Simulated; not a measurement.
Harmonic frequencies (cm⁻¹) at PBE0-D4/def2-TZVP from the program: 108, 194, 292, 434, 591, 714, 786, 979, 1015, 1068, 1188, 1248, 1267, 1462, 1490, 1746, 2440, 3009, 3024, 3121, 3163.

Each molecule was computed in one conformer, which needn't be the lowest.

Q: Which molecule is it?
A. `CC(=N)[SeH]`
B. `C=NC[SeH]`
C. `C1NC[Se]1`
D. `O[Si]1(F)CS1`

A: B.

Wall times of runs on species here: PBE0-D4/def2-TZVP vibrational analysis (4 runs), 57 s to 2.7 min each. They ran on 2 to 4 threads of Arm Neoverse V1 or Arm Neoverse V2 (where recorded). Some shared hosts; development build.
